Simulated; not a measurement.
**Telling isomers of GeH5NaSi apart by their spectra**

These gas-phase data were calculated for one isomer of GeH5NaSi at PBE0-D3(BJ)/pcseg-1 (harmonic, unscaled wavenumbers; equilibrium rotational constants with average atomic masses):

- rotational constants: 8.759, 1.419, 1.257 GHz
- all wavenumbers above 1500 cm⁻¹: 2146, 2137, 2097, 2094, 2092
- dipole moment: 8.41 D (PBE0/def2-TZVPD)

Candidates:

(1) `[Na][SiH2][GeH3]`, a singlet
(2) `[Na][GeH2][SiH3]`, a singlet

Q: Which candidate do the data belong to? Where the bands don't settle it, estimate the moments of inertia from typical bond lengths.

A: Candidate (1). The rotational constants decide: (2) would give 6.606, 1.967, 1.571 GHz.

The same quantities for all candidates:

```
     rotational constants (GHz)   wavenumbers above 1500 cm⁻¹  dipole (D)  E above the lowest, PBE0-D3(BJ)/pcseg-1 (kcal/mol)
(1)         8.759, 1.419, 1.257  2146, 2137, 2097, 2094, 2092        8.41                                                 6.6
(2)         6.606, 1.967, 1.571  2200, 2192, 2189, 2035, 2028        8.50                                                 0.0
```

Harmonic stretches to hydrogen usually lie a few per cent above observed fundamentals. Programs: an electronic-structure code.

Run times: 6 timed runs behind this (inputs of 8 atoms) needed 14 s to 4 min of wall time each (median 97 s), on one thread of Intel Xeon at 2.5 GHz (Skylake/Cascade Lake). Launch command: `dft run input.yaml --threads 1 --pin off --max-ram 2610MiB --events-out events.jsonl --progress --plain --runs-dir runs`. The hosts were shared, and the program was a development build.
